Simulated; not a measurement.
Results of a calculation; reference values are marked as such.
Question: The mean radii <r> (bohr) of the occupied orbitals of an atom or ion are listed with their occupations. Level of theory: scalar-relativistic Kohn-Sham, LDA (Slater exchange, Perdew-Wang correlation), spin-polarised, spherical densities, finite nucleus; Fermi nuclear charge, rms radius of each element as measured or else 0.836 A^(1/3) + 0.57 fm (a radial shooting solver on a logarithmic mesh with Libxc functionals).

orbital  occ.      <r>
1s up       1  0.01106
1s down     1  0.01106
2s up       1  0.04638
2s down     1  0.04638
2p up       3  0.04521
2p down     3  0.04521
3s up       1   0.1203
3s down     1   0.1203
3p up       3   0.1279
3p down     3   0.1279
3d up       5   0.1173
3d down     5   0.1173
4s up       1   0.2574
4s down     1   0.2574
4p up       3   0.2837
4p down     3   0.2837
4d up       5   0.2929
4d down     5   0.2929
4f up       7   0.2806
4f down     7   0.2806
5s up       1   0.5151
5s down     1   0.5151
5p up       3   0.5892
5p down     3   0.5892
5d up       5   0.6747
5d down     5   0.6744
6s up       1    1.113
6s down     1    1.108
6p up       3    1.423
6p down     3    1.408
5f up       7   0.9042
5f down     7   0.8966
6d up       4    2.493
7p up       1    4.747

Name the element and its charge. Open shells, if any, are filled with parallel spins first.

Answer: Z = 105, dubnium, charge 0: Db in [Rn] 5f14 6d4 7p1. The 1s radius gives Z: for a bare nucleus <r> = (2 gamma + 1)/(2Z) with gamma = sqrt(1 - (Z/c)^2), 0.01088 bohr for Z = 105, and screening makes it slightly larger (0.01106 here). The occupations add up to 105, and the charge is Z minus that.

The calculation behind this took 0.52 s of wall time on one thread (processor not recorded).
